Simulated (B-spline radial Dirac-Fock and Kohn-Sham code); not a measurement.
Binding energies of Pu⁶⁺

System: the Pu⁶⁺ ion, [Xe] 4f14 5d10 5f3 6s2 6p5; nuclear rms radius 5.8948 fm (A = 244).

Input of the calculation (task.json; shells as n, l, electrons):

```json
{"items": [{
  "Z": 94,
  "q": 6,
  "cfg": [[1, 0, 2], [2, 0, 2], [2, 1, 6], [3, 0, 2], [3, 1, 6], [3, 2, 10], [4, 0, 2], [4, 1, 6], [4, 2, 10], [4, 3, 14], [5, 0, 2], [5, 1, 6], [5, 2, 10], [5, 3, 3], [6, 0, 2], [6, 1, 5]],
  "A": 244,
  "rrms": 5.8948,
  "do": ["binding"]
}]}
```

Launch: `python xray_run.py task.json out`

Calculated with a radial B-spline solver, using Dirac-Fock ΔSCF + Breit + QED. Electron correlation is not included. Energies are counted from the vacuum level. Subshells whose hole state is unreliable or did not converge are left out.

All terms are in eV, carry their sign (relaxation lowers the binding energy) and add up to the binding energy; ⟨r⟩ is the mean radius of the orbital in the initial state.

| subshell | −ε (Koopmans) | relaxation | Gaunt | retardation | self-energy | vacuum polarisation | binding energy | ⟨r⟩ (bohr) |
| --- | --- | --- | --- | --- | --- | --- | --- | --- |
| K | 122765.6 | -104.20 | -572.96 | 55.56 | -372.64 | 95.97 | 121867.4 | 0.013 |
| L1 | 23372.9 | -61.40 | -70.37 | 5.50 | -61.79 | 15.39 | 23200.2 | 0.055 |
| L2 | 22532.1 | -67.40 | -118.54 | 11.14 | -6.03 | 1.95 | 22353.2 | 0.044 |
| L3 | 18266.5 | -60.88 | -74.28 | 17.90 | -5.69 | -0.46 | 18143.1 | 0.055 |
| M1 | 6086.2 | -33.83 | -14.00 | 1.10 | -14.51 | 3.61 | 6028.6 | 0.142 |
| M2 | 5703.9 | -35.49 | -23.58 | 1.79 | -1.78 | 0.50 | 5645.3 | 0.134 |
| M3 | 4705.6 | -31.91 | -14.27 | 3.63 | -1.51 | -0.14 | 4661.4 | 0.152 |
| M4 | 4106.0 | -35.71 | -10.49 | 1.03 | 0.92 | -0.16 | 4061.6 | 0.131 |
| M5 | 3907.4 | -34.54 | -7.35 | 1.12 | 0.42 | -0.15 | 3866.9 | 0.137 |
| N1 | 1674.4 | -14.71 | -3.21 | 0.25 | -3.88 | 0.97 | ? | 0.309 |
| N2 | 1499.7 | -14.90 | -5.53 | 0.40 | -0.39 | 0.13 | 1479.4 | 0.307 |
| N3 | 1233.2 | -13.04 | -2.99 | 0.87 | -0.32 | -0.05 | 1217.7 | 0.343 |
| N4 | 954.8 | -13.38 | -1.70 | 0.13 | 0.29 | -0.05 | 940.1 | 0.339 |
| N5 | 905.9 | -12.84 | -0.95 | 0.16 | 0.17 | -0.05 | 892.3 | 0.349 |
| N6 | 538.7 | -13.75 | 0.11 | -0.11 | 0.26 | -0.04 | 525.2 | 0.337 |
| N7 | 525.9 | -13.46 | 0.45 | -0.10 | 0.21 | -0.04 | 513.0 | 0.342 |
| O1 | 449.3 | -5.01 | -0.68 | 0.04 | -0.96 | 0.24 | 443.0 | 0.643 |
| O2 | 377.7 | -4.77 | -1.17 | 0.07 | -0.06 | 0.02 | 371.8 | 0.667 |
| O4 | 203.9 | -3.39 | -0.18 | 0.00 | 0.09 | -0.02 | 200.4 | 0.820 |
| O5 | 194.0 | -3.17 | -0.04 | 0.01 | 0.06 | -0.02 | 190.8 | 0.846 |
| O6,7 | 81.40 | -1.63 | 0.15 | -0.03 | 0.05 | -0.01 | 79.93 | 1.151 |
| P1 | 128.9 | -0.79 | -0.14 | 0.01 | -0.22 | 0.06 | 127.8 | 1.362 |
| P2,3 | 95.55 | -0.56 | -0.14 | 0.03 | 0.00 | 0.00 | 94.87 | 1.635 |

Q: Which binding energy belongs in the row of N1?

A: 1653.8 eV, the sum of the terms in that row (to rounding).

For the deepest level, K (1s), the Breit terms make up -0.425 % of the binding energy, QED -0.227 % and orbital relaxation -0.085 %.

Spin-orbit splittings: 2p 4210.2 eV, 3p 983.9 eV, 3d 194.7 eV, 4p 261.7 eV, 4d 47.79 eV, 4f 12.24 eV, 5d 9.63 eV.

Going to the tabulated ground configuration of the next ion removes an electron from P2,3 (6p), computed at 94.87 eV. NIST lists 95 ± 5 eV as the ionisation energy of this species (theoretical), +0.13 eV from the computed value, within the stated uncertainty.
